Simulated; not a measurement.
The structure below was handed to an optimiser as a first guess. Trigermane (intended: SMILES [GeH3][GeH2][GeH3]), torsions set: Ge1-Ge2-Ge3-H9 = 60 deg, H4-Ge1-Ge2-Ge3 = 0 deg.

```xyz
11

Ge     0.8467     1.8390     0.1762
Ge    -0.8981     0.2214     0.0640
Ge    -0.1826    -2.0259    -0.2367
H      2.2335     1.2796     0.0456
H      0.7419     2.8844    -0.8996
H      0.8596     2.6117     1.4654
H     -1.8844     0.6124    -1.0130
H     -1.7387     0.3237     1.3174
H      0.7044    -2.4950     0.8776
H      0.6208    -2.2315    -1.4909
H     -1.3032    -3.0201    -0.3060
```
Charge 0, spin multiplicity 1.

Question: What does the optimisation end at, by PBE0/def2-TZVP, restricted as run?

Answer: After 6 energy evaluations the energy has fallen by 4.09 kcal/mol and the intended bonds are there. The end point (Cs): first-order saddle, 74i cm⁻¹. The set torsions now read 60, -1°. The lowest imaginary mode moves mainly H5, H6, H4. The symmetry of the start probably held the run here.
Followed downhill from there, the structure relaxes by a further 0.60 kcal/mol and now the bonds are those of the previous point (now against before: another conformation, Ge–Ge–Ge–H torsions 59/60/61/179/180° against 1/59/60/119/121/180°). The end point (C2v): minimum. The set torsions now read 59, 60°.

Final geometry:
Distances (Å): Ge1–Ge2 2.425, Ge1–H4 1.538, Ge1–H5 1.538, Ge1–H6 1.538, Ge2–Ge3 2.425, Ge2–H7 1.541, Ge2–H8 1.541, Ge3–H9 1.538, Ge3–H10 1.538, Ge3–H11 1.538; angles (°): Ge2–Ge1–H4 110.1, Ge2–Ge1–H5 110.8, Ge2–Ge1–H6 110.0, H4–Ge1–H5 108.7, H4–Ge1–H6 108.5, H5–Ge1–H6 108.7, Ge1–Ge2–Ge3 111.6, Ge1–Ge2–H7 109.4, Ge1–Ge2–H8 109.3, Ge3–Ge2–H7 109.4, Ge3–Ge2–H8 109.4, H7–Ge2–H8 107.6, Ge2–Ge3–H9 110.1, Ge2–Ge3–H10 110.1, Ge2–Ge3–H11 110.8, H9–Ge3–H10 108.5, H9–Ge3–H11 108.6, H10–Ge3–H11 108.7.

Bonds are judged by distance (1.2 times the sum of covalent radii, 1.32 for bridging hydrogen, 1.5 where pieces are held stiffly; atoms across a flat four-ring of two O, N, S or halogen bridges, and doubly bridged s-block atoms, are not joined).
